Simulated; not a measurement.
NaC₄⁺, relaxed as a quintet with UKS r2SCAN-D4/def2-SVP, starting from the r2SCAN-D4/def2-SVP geometry of the charge +1 singlet. Force threshold 0.02 eV/Å.

At r2SCAN-D4/def2-SVP a singlet of charge 1 lies 2.20 eV below the quintet, each at its own geometry. The structure comes from a short search, and lower isomers may exist.

Start:

Cartesian coordinates in Å:
```
Na 0.709 0.418 2.871
C -0.475 -0.276 -1.913
C 0.473 0.218 -0.913
C 0.115 0.063 0.455
C -0.822 -0.423 -0.499
```

Task: Estimate the energy that the relaxation releases and the steps that it takes.

Result: 0.95 eV, in 10 steps; 7 s on 4 threads of AMD EPYC 9R45 on a shared host. No frequencies were taken in this run, so the end may be a saddle point.

Task: Does the start keep its bonding and symmetry?

Result: By distances, no bond broke or formed. The bond that changes most is C3–C5, from 1.50 to 1.68 Å (atoms count from 1). Point group C2v at the start, Cs at the end, both within 0.05 Å.

Task: Predict the relaxed structure.

Result: 
```xyz
5

Na    0.670    0.438    2.778
C    -0.407   -0.317   -1.764
C     0.503    0.359   -0.917
C     0.175   -0.123    0.358
C    -0.942   -0.357   -0.455
```
Bond lengths: 5 × C–C 1.40 to 1.68 Å; 1 × C–Na 2.53 Å.
